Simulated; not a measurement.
Reactions of `CB[SiH2]S`.

Gas-phase electronic energies from the program, PBE0-D4/def2-TZVP geometries. CBS: MP2 limit from def2 TZ/QZ plus the TZ coupled-cluster correction, frozen cores. This one scheme is used for every species. Functionals use def2-TZVPP. For Br, Ga outer-core shells are correlated without core-valence functions, which leaves a few kJ/mol of doubt a bond. Scalar relativity is left out up to krypton. One conformer a species, not always the lowest. Close contacts that the SMILES don't draw, and that count in the energies: S···B 2.13 Å in `CB[SiH](O)S`; Cl···B 2.39 Å in `CBC(F)Cl`; S···Ga 2.84 Å in `[CH3][GaH][SiH2]S`.

```csv
reaction,CCSD(T)/CBS(def2) (kJ/mol)
`CB[SiH2]S` + `O/C=C\CBr` → `CB[SiH](O)S` + `C=CCBr`,-153
`CB[SiH2]S` + `C[Si@H](F)[C@@H](F)Cl` → `C[SiH](F)[SiH2]S` + `CBC(F)Cl`,-33
`CB[SiH2]S` + `BSC(=N)[SiH3]` → `BS[SiH2]BC` + `N=C([SiH3])S`,5
`CB[SiH2]S` + H₂O → `O[SiH2]S` + `BC`,?
`CB[SiH2]S` + `[SiH3]N[SiH3]` → `CBN([SiH3])[SiH3]` + `[SiH3]S`,-135
`CB[SiH2]S` + `C[CH2][GaH][CH3]` → `[CH3][GaH][SiH2]S` + `CBCC`,-49
`CB[SiH2]S` + `BCC[SiH3]` → `BCCBC` + `[SiH3][SiH2]S`,-26
`CB[SiH2]S` + `C#C[SiH2]CC` → `C#C[SiH2]S` + `CB[SiH2]CC`,?
`CB[SiH2]S` + `FCO[SiH2]Br` → `FCOB[SiH2]S` + `C[SiH2]Br`,?
`CB[SiH2]S` + `F[SiH]([SiH3])[SiH3]` → `FB[SiH2]S` + `C[SiH]([SiH3])[SiH3]`,-9
```

(1) Fill in the missing values. (An estimate is asked.)

Largest T1 diagnostic: 0.015, for `BSC(=N)[SiH3]`.

Results:

(1) Computed: `CB[SiH2]S` + H₂O → `O[SiH2]S` + `BC`: -111.0 kJ/mol; `CB[SiH2]S` + `C#C[SiH2]CC` → `C#C[SiH2]S` + `CB[SiH2]CC`: +12.5 kJ/mol; `CB[SiH2]S` + `FCO[SiH2]Br` → `FCOB[SiH2]S` + `C[SiH2]Br`: -34.6 kJ/mol.

Wall times of runs on species here (3 to 16 atoms): PBE0-D4/def2-TZVPP single point (31 runs), 0.2 to 9.5 s each on 2 to 4 threads, plus one NVIDIA H100 GPU for 2 of the runs; PBE0-D4/def2-TZVP vibrational analysis (18 runs), 0.8 s to 3.7 min each on 2 to 4 threads, plus one NVIDIA H100 GPU for one of the runs. They ran on various AMD EPYC, Arm Neoverse and Intel Xeon processors (where recorded). Some hosts and some GPUs were shared, so the times are rough. The program was a development build.
